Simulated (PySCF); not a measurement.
# Computed vibrations of [Pm(ox)]+

[Pm(ox)]+ (singlet in the valence; each metal's 4f electrons, 4 of them, lie in its core potential, out of spins and levels). PySCF 2.14.0, RKS PBE0, Pm lcecp-1-SVP with ECP50, O def2-SVP, C def2-SVP; non-relativistic Hamiltonian with scalar-relativistic core potentials where named; density fitting; no spin-orbit coupling. Central differences of gradients.

```xyz
7

Pm    0.0000    0.0000   -1.0557
O     1.2550    0.0000    0.5650
O    -1.2550    0.0000    0.5650
C     0.7849    0.0000    1.8530
C    -0.7849    0.0000    1.8530
O     1.4458    0.0000    2.8271
O    -1.4458    0.0000    2.8271
```

Run from Python with OMP_NUM_THREADS=2. Where DIIS fails, smearing, a level shift and second-order steps follow.
It took 91 s on 2 threads of Intel(R) Xeon(R) Platinum 8488C (Sapphire Rapids) (shared host).

Problem. What are the harmonic wavenumbers and infrared intensities?

Solution. Modes are labelled in C2v; negative numbers are unstable modes, those under 60 cm⁻¹ near the noise; a finer grid moves soft modes by up to 10 cm⁻¹.
```
cm⁻¹  km/mol  symmetry
  92     0.0        a2
 143     6.8        b1
 336    33.6        a1
 342     0.0        a1
 367    20.6        b2
 494    53.4        b1
 551     4.8        b2
 605    14.2        a1
 794    96.3        b2
 825     0.0        a2
 889   186.6        a1
 964    46.3        b2
1180   530.1        a1
1964   115.1        b2
1979   571.9        a1
```

Problem. Is this a minimum?

Solution. Yes. Ideal gas at 298.15 K and 1 bar: S = 357.3 J/(mol K), Cp = 93.8 J/(mol K), H − H(0 K) = 18.7 kJ/mol (rigid rotor, harmonic modes, spin degeneracy alone, that of the 4f electrons in the core included).

An lcecp potential fixes the number of 4f electrons, so in runs with it no electron can move into or out of that shell.
